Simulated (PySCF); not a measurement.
Geometries of 5 isomers of C7H7N, from PySCF 2.14.0, PBE0-D3(BJ)/def2-SVP geometry optimisation, gas phase. One conformer each, no zero-point energy, no frequencies.

Question: Which is lowest in electronic energy at this level?
A.
```xyz
15
angstrom
C      2.766    0.624    0.347
C      1.481    0.852    0.657
C      0.391    0.200   -0.010
C     -0.883   -0.011   -0.189
C     -2.294    0.253    0.161
C     -2.427    1.231    1.237
N     -2.512    2.008    2.089
C      0.026   -0.789   -1.083
H      3.578    1.134    0.871
H      3.035   -0.082   -0.443
H      1.215    1.560    1.449
H     -2.846    0.614   -0.724
H     -2.795   -0.684    0.462
H      0.127   -0.504   -2.143
H      0.180   -1.866   -0.906
```
B.
```xyz
15
angstrom
C      2.854    0.092    0.438
C      1.824   -0.691    0.099
C      0.431   -0.227    0.032
C     -0.592   -1.116   -0.332
C     -1.903   -0.655   -0.389
C     -2.158    0.678   -0.083
C     -1.074    1.487    0.269
N      0.177    1.056    0.325
H      2.683    1.143    0.684
H      3.874   -0.296    0.475
H      1.990   -1.745   -0.149
H     -0.352   -2.156   -0.565
H     -2.716   -1.330   -0.670
H     -3.169    1.089   -0.113
H     -1.237    2.543    0.517
```
C.
```xyz
15
angstrom
N     -1.588    2.485   -1.256
C     -1.073    1.535   -0.835
C     -0.438    0.358   -0.302
C      1.106    0.228   -0.269
C      0.893   -0.697    0.914
C     -0.377   -1.502    0.648
C     -0.926   -1.060   -0.695
C     -0.457   -0.112    1.208
H      1.576    1.172    0.038
H      1.585   -0.156   -1.184
H      1.636   -1.040    1.635
H     -0.571   -2.438    1.173
H     -0.508   -1.483   -1.623
H     -2.024   -1.109   -0.716
H     -0.911    0.308    2.104
```
D.
```xyz
15
angstrom
C      3.204   -0.034   -0.461
N      2.379   -0.521    0.377
C      1.031   -0.256    0.282
C      0.076   -0.723    1.113
C     -1.212   -0.162    0.602
C     -1.112    0.025   -0.903
C      0.282    0.593   -0.732
C     -0.942    1.181   -0.059
H      4.271   -0.268   -0.354
H      2.920    0.619   -1.307
H      0.216   -1.371    1.976
H     -2.180   -0.360    1.068
H     -1.746   -0.225   -1.754
H      0.759    1.125   -1.557
H     -1.395    2.171   -0.006
```
E.
```xyz
15
angstrom
C     -3.262    0.635    0.573
C     -2.141    0.469   -0.148
C     -0.839    0.236    0.432
C      0.297    0.068   -0.286
C      1.583   -0.161    0.314
C      2.725   -0.331   -0.392
C      3.987   -0.556    0.222
N      5.023   -0.741    0.712
H     -3.242    0.601    1.667
H     -4.228    0.809    0.096
H     -2.193    0.508   -1.242
H     -0.782    0.196    1.527
H      0.250    0.107   -1.380
H      1.629   -0.200    1.408
H      2.715   -0.298   -1.486
```

Answer: B. That is `C=Cc1ccccn1` (2-vinylpyridine), 36.1 kcal/mol below the next.

```csv
SMILES,atoms numbered as above,E (Eh),relative (kcal/mol),relative (kJ/mol),dipole (D)
C=Cc1ccccn1,[CH2:1]=[CH:2][c:3]1[cH:4][cH:5][cH:6][cH:7][n:8]1,-325.07772,0.0,0.0,1.79
C=C/C=C/C=C/C#N,[CH2:1]=[CH:2]/[CH:3]=[CH:4]/[CH:5]=[CH:6]/[C:7]#[N:8],-325.02019,36.1,151.1,5.24
N#C[C@]12C[C@@H]3[C@H](C1)[C@@H]32,[N:1]#[C:2][C@:3]12[CH2:4][C@@H:5]3[C@H:6]([CH2:7]1)[C@H:8]23,-324.99679,50.8,212.5,4.20
C=CC1=C(CC#N)C1,[CH2:1]=[CH:2][C:3]1=[C:4]([CH2:5][C:6]#[N:7])[CH2:8]1,-324.97071,67.2,281.0,3.11
C=NC1=C[C@@H]2[C@@H]3[C@H]1[C@H]23,[CH2:1]=[N:2][C:3]1=[CH:4][C@@H:5]2[C@@H:6]3[C@H:7]1[C@H:8]23,-324.96630,69.9,292.6,2.40
```

As drawn, the lowest has an aromatic ring, which the highest lacks; the highest has a three-membered ring and a C=N bond, which the lowest lacks.

Run times: 5 timed runs behind this (PBE0-D3(BJ)/def2-SVP geometry optimisation; inputs of 15 atoms) took 20 s to 3.6 min of wall time each (median 33 s), on one thread of Arm Neoverse V1 (where recorded). Some hosts were shared with other jobs, which can slow a run.
